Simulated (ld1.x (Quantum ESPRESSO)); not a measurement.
Building the RRKJ potential for Am (PBE, scalar-relativistic).

ld1.x (Quantum ESPRESSO) 7.5 input, shortened:

```
&input
   title='Am', zed=95., rel=1, dft='PBE', iswitch=3,
   config='[Rn] 5f7 6d0 7s0 7p0'
 /
 &inputp
   pseudotype=2, tm=.false., rho0=0.01, lloc=-2, rcloc=1.45,
   nlcc=.true., rcore=1.50
 /
3
6S  1  0   2.00   0.00  1.80  1.80  0.0
6P  2  1   6.00   0.00  1.70  1.70  0.0
6D  3  2   0.00   0.00  3.55  3.55  0.0
 &test
   configts(1)='6s2 6p6 6d0 7s0 7p0'
 /
```

Question: Does the generator finish with these settings?

Answer: No. ld1.x (Quantum ESPRESSO) 7.5 stopped with "compute_phi: phi has nodes before r_c": the RRKJ expansion in Bessel functions gave a pseudo-wave with a node inside its radius. Before that it printed "This function has    1 nodes for 0 < r <    1.684".

Timing: the calculation behind this lasted 0.23 s of wall time on one thread (processor not recorded).
